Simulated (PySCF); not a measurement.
Structure problem from calculated spectra and properties.

Formula: C6H12O.

| Quantity | Value |
| --- | --- |
| 1H NMR | chemical shifts (computed TMS as zero) by class: 5.60 (1 H), 3.92 (2 H), 3.07 (3 H), 1.72 (3 H), 1.71 (3 H) ppm [GIAO CAM-B3LYP/pcSseg-1] |
| Polarisability | 80.1 au [wB97X-D/def2-SVPD] |
| XPS | C1s 290.0, C1s 290.1, C1s 290.5, C1s 290.7, C1s 291.8, C1s 291.9, O1s 538.1 eV [ΔSCF SCAN, pcX-2 on the ionised atom, pcseg-1 elsewhere, spin-free X2C] |
| Rotational structure | rotational constants A, B, C: 3.321, 1.900, 1.457 GHz [PBE0-D3(BJ)/def2-SVP] |
| UV, strongest line | among the 10 lowest singlet transitions: S3 at 7.02 eV (177 nm, f = 0.433) [TDDFT wB97X-D/def2-SVPD] |
| 13C NMR | chemical shifts (computed TMS as zero) by class: 144.3 (1 C), 135.4 (1 C), 69.9 (1 C), 55.6 (1 C), 23.0 (1 C), 15.0 (1 C) ppm [GIAO CAM-B3LYP/pcSseg-1] |

Electronic properties: PySCF, gas phase, density fitting. Levels stand in brackets. One conformer (not necessarily the lowest) at the PBE0-D3(BJ)/def2-SVP geometry, without solvent, vibrations or thermal averaging. NMR values are class means; diastereotopic atoms form classes of their own.

Q: Give a SMILES that accounts for the data.

A: Numbering: `[CH3:1]/[CH:2]=[C:3](/[CH3:4])[CH2:5][O:6][CH3:7]`. Its formula, C6H12O, gives 1 degree of unsaturation: 0 rings and 1 π bond in the structure found. 6 carbons fall into 6 classes; from least to most shielded: fully substituted alkene carbon [C3] (144.3 ppm), alkene CH carbon [C2] (135.4 ppm), sp3 carbon bound to oxygen [C5] (69.9 ppm), methoxy carbon [C7] (55.6 ppm), allylic carbon [C4] (23.0 ppm), allylic carbon [C1] (15.0 ppm). Hydrogen classes from least to most shielded: 1 H on an alkene CH carbon, C2 (5.60 ppm), 2 H on an sp3 carbon bound to oxygen, C5 (3.92 ppm), 3 H on a methoxy carbon, C7 (3.07 ppm, a mean of values up to 0.7 ppm apart in this geometry), 3 H on an allylic carbon, C1 (1.72 ppm, a mean of values up to 0.5 ppm apart in this geometry), 3 H on an allylic carbon, C4 (1.71 ppm, a mean of values up to 0.7 ppm apart in this geometry). The core levels belong to: C1s 290.0 eV, alkene CH carbon [C2]; C1s 290.1 eV, fully substituted alkene carbon [C3]; C1s 290.5 eV, allylic carbon [C4]; C1s 290.7 eV, allylic carbon [C1]; C1s 291.8 eV, sp3 carbon bound to oxygen [C5]; C1s 291.9 eV, methoxy carbon [C7]; O1s 538.1 eV, ether oxygen [O6]. The optimised geometry has point group C1 and is an asymmetric top. Structure: `C(/C)(COC)=C\C`. Computed isomers that give other values at the same levels: `CC[C@@H](C)C(C)=O` (13C chemical shifts (computed TMS as zero) by class: 221.4 (1 C), 50.3 (1 C), 32.7 (1 C), 28.7 (1 C), 21.0 (1 C), 13.9 (1 C) ppm); `CCCCCC=O` (rotational constant A: 9.836 GHz; this holds for the one conformer computed); `C1CCCOCC1` (static isotropic polarisability: 74.1 au). The assignments are read from this structure; whether some other isomer fits the data as well wasn't checked.

Conformer computed: `[CH3:1]/[CH:2]=[C:3](/[CH3:4])[CH2:5][O:6][CH3:7]`: C2–C3–C5–O6 -125°, C3–C5–O6–C7 69°.

Run times: 7 timed runs behind this (inputs of 19 atoms) needed 28 s to 2.8 min of wall time each (median 78 s), on one thread (processor not recorded). Among them: CAM-B3LYP/pcSseg-1 NMR shielding (2 runs), 28 to 29 s each; PBE0-D3(BJ)/def2-SVP geometry optimisation (2 runs), 78 to 80 s each; TDDFT wB97X-D/def2-SVPD (2 runs), 72 s to 2.8 min each. This isn't a like-for-like benchmark.
